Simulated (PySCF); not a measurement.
Delta-SCF ions had no search for a lower state. Excitations are Tamm–Dancoff values on a coarser integration grid. The basis has no diffuse functions, so Rydberg states are missing or too high.

**C9H7BF2N2 with the pieces (SMILES) F[B-]1(F)n2cccc2C=C2C=CC=[N+]21 (charge 0, multiplicity 1)**

Calculation: PBE0-D3(BJ)/def2-SVP (PySCF 2.14.0).

* **HOMO**: -6.48 eV
* **dipole moment**: 4.11 D
* **LUMO**: -3.06 eV
* **HOMO–LUMO gap**: 3.42 eV
* **S1 excitation (TDA)**: 3.54 eV
* **S1 oscillator strength**: 0.387
* **brightest of the four lowest singlets (TDA)**: 4.06 eV
* **T1 excitation (TDA)**: 1.70 eV
* **S1–T1 gap (TDA)**: 1.83 eV
* **vertical ionisation energy (Delta-SCF)**: 8.03 eV
* **total energy**: -680.1652 Ha
* **cost**: very roughly 14 core-minutes

```xyz
21

F     -0.1644     2.5699    -0.1321
B     -0.0951     1.3427    -0.7501
F     -0.1210     1.4607    -2.1205
N     -1.2817     0.4371    -0.2707
C     -2.5797     0.6905    -0.4378
C     -3.3576    -0.3464     0.1216
C     -2.4663    -1.2677     0.6508
C     -1.1625    -0.7682     0.4003
C      0.0908    -1.2833     0.7128
C      1.2604    -0.6149     0.3675
C      2.6231    -0.9458     0.5820
C      3.3766     0.0796     0.0305
C      2.4594     1.0093    -0.5059
N      1.2086     0.5946    -0.3043
H     -2.9078     1.5962    -0.9469
H     -4.4444    -0.3946     0.1263
H     -2.6955    -2.2003     1.1636
H      0.1582    -2.2356     1.2424
H      2.9817    -1.8412     1.0867
H      4.4605     0.1688     0.0058
H      2.6570     1.9483    -1.0221
```
